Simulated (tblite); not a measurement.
Compound: C2H9OSi2 (doublet state).
Atom-mapped SMILES: `[CH3:1][SiH2:2][C@H:3]([O:4])[SiH3:5]` (hydrogens: H6, H7, H8 on C1; H9, H10 on Si2; H11 on C3; H12, H13, H14 on Si5)

Structure used (GFN2-xTB), in Å, numbered top down from 1:
```
atom  x, y, z in Å
C1    -2.3500    0.4251    0.0447
Si2   -0.5359    0.8574    0.3810
C3     0.4548   -0.7939   -0.0056
O4     0.0116   -1.6977    0.8134
Si5    2.3321   -0.4896    0.4079
H6    -2.5162    0.1907   -1.0041
H7    -3.0128    1.2441    0.3100
H8    -2.6406   -0.4468    0.6251
H9    -0.0473    1.8986   -0.5334
H10   -0.3029    1.1913    1.7842
H11    0.3307   -1.0514   -1.0820
H12    2.8343    0.5353   -0.5115
H13    3.0022   -1.7677    0.1747
H14    2.4392   -0.0959    1.8076
```

All values are computed: GFN2-xTB (tblite) harmonic vibrations without scaling, gas phase. The method is semi-empirical: single wavenumbers can be off by several per cent or more. Modes of hydrogen on silicon can be 10 to 20 % off. One conformer, not necessarily the lowest. Open shells enter through the occupations alone, without spin polarisation, and single modes of such species can be off by tens of per cent.

Harmonic wavenumbers (cm⁻¹): 56.4, 99.4, 112.8, 123.9, 145.4, 173.7, 241.4, 443.9, 465.5, 519.1, 545.9, 588.9, 630.5, 663.3, 723.2, 739.4, 759.5, 761.9, 784.9, 816.5, 828.9, 844.1, 1281.0, 1302.9, 1358.4, 1465.0, 1468.5, 2202.0, 2241.2, 2276.4, 2282.9, 2313.1, 2638.9, 3026.1, 3033.7, 3036.7.

A = 5935, B = 1664, C = 1405 MHz; mass 105.019 u (most abundant isotopes); point group C1, symmetry number 1; spin multiplicity 2.

Problem. What is the zero-point energy?

Solution. Half the sum of the wavenumbers: 20498 cm⁻¹ = 58.61 kcal/mol.

Problem. Entropy at 350 K, 1 bar (ideal gas, RRHO, classical rotation)?

Solution. Translation 40.69, rotation 28.02, vibration 31.77, spin (R ln 2) 1.38: S = 101.9 cal/(mol K).

Problem. And Cp and H(350 K) − H(0)?

Solution. Cp = 39.07 cal/(mol K), of which vibrations give 31.12 (their classical limit is 36 R = 71.5); H(350 K) − H(0) = 8.56 kcal/mol without the zero-point energy, 5.78 from vibrations.

Problem. What must be added to the electronic energy to get the Gibbs energy at 350 K and 1 bar?

Solution. ZPE + [H(350 K) − H(0)] − T·S = 58.61 + 8.56 − 35.65 = 31.52 kcal/mol.

Problem. Which modes carry the vibrational entropy at 350 K?

Solution. 56.4 cm⁻¹: 4.90; 99.4 cm⁻¹: 3.78; 112.8 cm⁻¹: 3.53; 123.9 cm⁻¹: 3.35; 145.4 cm⁻¹: 3.04; 173.7 cm⁻¹: 2.70 cal/(mol K); the other 30 give 10.48 together.

Hindered rotation and anharmonicity are outside this model. Other conformers, if any are populated, would add a mixing term that is left out. The structure is chiral; the term R ln 2 for an equal mix with its mirror image is left out.

The GFN2-xTB harmonic vibrations run behind this (14 atoms in its input) took 1.2 s (wall time) on one thread of Intel Xeon at 2.5 GHz. The host was shared, so the time is rough.
